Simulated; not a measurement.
Coupled-cluster run, CH₄BFO₂, SMILES `OB(O)CF`.

```yaml
crystal:
  periodic: [false, false, false]
  atoms:
    - {symbol: O, position_ang: [-0.009296, 1.282032, -0.884788]}
    - {symbol: B, position_ang: [0.259684, 0.130005, -0.217900]}
    - {symbol: O, position_ang: [1.425799, -0.577168, -0.298605]}
    - {symbol: C, position_ang: [-0.837403, -0.480252, 0.742139]}
    - {symbol: F, position_ang: [-2.000957, 0.268408, 0.787676]}
    - {symbol: H, position_ang: [0.690107, 1.609881, -1.454337]}
    - {symbol: H, position_ang: [2.099835, -0.216391, -0.878162]}
    - {symbol: H, position_ang: [-1.095895, -1.497947, 0.424417]}
    - {symbol: H, position_ang: [-0.443275, -0.564868, 1.762459]}
basis:
  gaussian: {orbitals: def2-TZVPP}
correlation: {method: ccsd_t}
output: {orbitals: {seedname: orbitals}}
```

```sh
$ dft run in.yaml --threads 2 --pin off --events-out ev --progress --plain --max-ram 4352MiB
```

Output of the program, abridged:

```
Functional definition: HF
1319 factors; integrals over basis functions are off by at most 1.1e-3 eV
mean field evaluation 1: about -8547.9615 eV, gradient 4.8e1 eV
mean field evaluation 2: about -8548.1485 eV, gradient 4.8e1 eV
mean field evaluation 4: about -8552.2707 eV, gradient 3.5e0 eV
mean field evaluation 8: about -8552.3195 eV, gradient 2.1e-1 eV
mean field -8552.31966896 eV, -314.2919508637 hartree, gradient 2.6e-6 eV, S^2 0.000000; 0 other end points of the search recorded, 0 dependent functions left out
5 core orbitals not correlated: weight in the atoms' cores, before any rotation towards them, 1.000 or more for the frozen orbitals, at most 0.000 for the correlated occupied ones
reference -8552.31966896 eV, -314.2919508637 hartree; 15, 15 occupied and 191, 191 virtual orbitals, 1319 factors
second order -26.96897934 eV of doubles, -0.00000000 eV of singles
cycle   1  -26.86148516 eV  change    1.1e-1 eV  update   1.0e-1
cycle   2  -27.40944094 eV  change   -5.5e-1 eV  update   2.8e-2
cycle   3  -27.53745817 eV  change   -1.3e-1 eV  update   1.4e-2
cycle   4  -27.52052105 eV  change    1.7e-2 eV  update   3.2e-3
cycle   5  -27.51952302 eV  change    1.0e-3 eV  update   1.4e-3
cycle   6  -27.52034136 eV  change   -8.2e-4 eV  update   4.0e-4
cycle   7  -27.52010278 eV  change    2.4e-4 eV  update   1.4e-4
cycle   8  -27.52001010 eV  change    9.3e-5 eV  update   4.2e-5
cycle   9  -27.52001095 eV  change   -8.5e-7 eV  update   1.6e-5
perturbative correction -0.94407803 eV, -0.0346942276 hartree
Total energy: -8580.78375793 eV, -315.3379868399 hartree
```

Hardware: 2 threads of an Arm Neoverse V1 on a shared host. Wall time 2.3 min, peak host memory 3.3 GiB.

The correlation energy is -28.464 eV, 3.3 % of it from (T); the T1 diagnostic reads 0.0120.
